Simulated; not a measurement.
Lr, 103 electrons, occupied as [Rn] 5f14 7s2 7p1.

Method: scalar-relativistic Kohn-Sham, PBE, spin-polarised, spherical densities, point nucleus; open shells are filled with parallel spins first (spin-orbit coupling, left out, can overturn this in heavy ions); computed with a radial shooting solver on a logarithmic mesh with Libxc functionals.

Energy parts (eV):
total: -1021766.31
kinetic: 1280337.90
electron-nucleus: -2659374.16
Hartree: 373125.61
exchange-correlation: -15855.66

Orbitals (lengths in bohr, moments of r in powers of bohr; <r^-3> diverges for s and p1/2; r(max) is where P^2 peaks):
orbital	occ.	eigenvalue (eV)	<r^-3>	r(max)
1s up	1	-154353.5	-	0.006451
1s down	1	-154353.5	-	0.006451
2s up	1	-30202.50	-	0.04001
2s down	1	-30202.50	-	0.04001
2p up	3	-23829.23	78270	0.03566
2p down	3	-23829.23	78270	0.03566
3s up	1	-7889.817	-	0.1145
3s down	1	-7889.816	-	0.1145
3p up	3	-6167.343	19870	0.1206
3p down	3	-6167.342	19870	0.1206
3d up	5	-4949.189	1955	0.09921
3d down	5	-4949.188	1955	0.09921
4s up	1	-2138.494	-	0.2538
4s down	1	-2138.492	-	0.2538
4p up	3	-1579.879	5542	0.2777
4p down	3	-1579.877	5542	0.2777
4d up	5	-1115.538	507.6	0.2801
4d down	5	-1115.536	507.6	0.2801
4f up	7	-655.1380	117.9	0.2385
4f down	7	-655.1360	117.9	0.2385
5s up	1	-502.2317	-	0.5133
5s down	1	-502.2277	-	0.5133
5p up	3	-321.8341	1466	0.5789
5p down	3	-321.8310	1466	0.5789
5d up	5	-160.5510	113.7	0.6430
5d down	5	-160.5467	113.7	0.6430
6s up	1	-73.6508	-	1.069
6s down	1	-73.6311	-	1.069
6p up	3	-32.3095	218.1	1.315
6p down	3	-32.2859	218.2	1.315
5f up	7	-14.2788	14.72	0.7626
5f down	7	-14.2661	14.73	0.7625
7s up	1	-6.7124	-	2.847
7s down	1	-6.3305	-	2.805
7p up	1	-2.1115	12.52	4.265
7p down	0	-1.5362	13.01	4.238

The highest occupied level is 7p up at -2.112 eV. The density falls to 0.001 e/bohr^3 at r = 5.28 bohr. Summed over all electrons, <r^2> = 102.8 bohr^2, which gives a Langevin (diamagnetic) susceptibility term of -81.4 x 10^-6 cm^3/mol.

Timing: the calculation behind this took 0.43 s on one thread of Intel Xeon Platinum 8375C. The host was shared with other jobs, which can slow a run.
